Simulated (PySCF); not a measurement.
## How the electrostatic solvation energy scales with the dielectric constant

System: CH6BNO (SMILES CNBO), singlet, at a GFN2-xTB geometry. Level: PySCF with HF/6-31G. Sums are taken with unrounded values, so a last digit can differ.

IEF-PCM at a fixed geometry gives E(solvent) - E(gas) = -8.06 kcal/mol in water (ε = 78.3553). Other solvents: dimethylsulfoxide (ε = 46.826), dichloromethane (ε = 8.93), tetrahydrofuran (ε = 7.4257), n-hexane (ε = 1.8819).

Question: Estimate the other solvents by scaling with f(ε) = (ε - 1)/(2ε + 1) (Onsager, for a dipole).

Answer: f = 0.4905 for water; each estimate is -8.06 × f(ε)/0.4905.
| solvent | f(ε) | estimate (kcal/mol) | IEF-PCM run (kcal/mol) |
|---|---|---|---|
| dimethylsulfoxide | 0.4842 | -7.96 | -7.94 |
| dichloromethane | 0.4205 | -6.91 | -6.78 |
| tetrahydrofuran | 0.4054 | -6.66 | -6.51 |
| n-hexane | 0.1851 | -3.04 | -2.82 |
The scaling leaves out higher multipoles, the cavity's shape and the solute's polarisation. Cavity and dispersion terms are in neither column.
